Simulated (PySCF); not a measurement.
Al2H8N2, neutral, multiplicity 1. Atoms are numbered in the order given.

```xyz
12

Al     0.0000     0.0000    -1.4302
Al     0.0000     0.0000     1.4302
N      0.0000    -1.3637     0.0000
H      0.8173    -1.9781     0.0000
H     -0.8173    -1.9781     0.0000
H     -1.4001     0.0000    -2.1828
H      1.4001     0.0000    -2.1828
N      0.0000     1.3637     0.0000
H      0.8173     1.9781     0.0000
H     -0.8173     1.9781     0.0000
H     -1.4001     0.0000     2.1828
H      1.4001     0.0000     2.1828
```
Charge 0, spin multiplicity 1.

Geometry: B3LYP-D3(BJ)/def2-SVP. The isomer is the one that the SMILES or the coordinates give; other isomers of the formula were not compared.

All values below come from PBE/def2-TZVP (PySCF).

ESP charges are fitted to the potential on shells at 1.4 to 2.0 van der Waals radii. Atomic charges (e):

```
atom  Löwdin    IAO  meta-Löwdin  ESP fit
----  ------  -----  -----------  -------
Al1    -0.06   0.66         0.46     0.47
Al2    -0.06   0.66         0.46     0.47
N3     -0.09  -0.80        -0.64    -0.43
H4      0.19   0.28         0.25     0.23
H5      0.19   0.28         0.25     0.23
H6     -0.11  -0.21        -0.15    -0.25
H7     -0.11  -0.21        -0.15    -0.25
N8     -0.09  -0.80        -0.64    -0.43
H9      0.19   0.28         0.25     0.23
H10     0.19   0.28         0.25     0.23
H11    -0.11  -0.21        -0.15    -0.25
H12    -0.11  -0.21        -0.15    -0.25
```
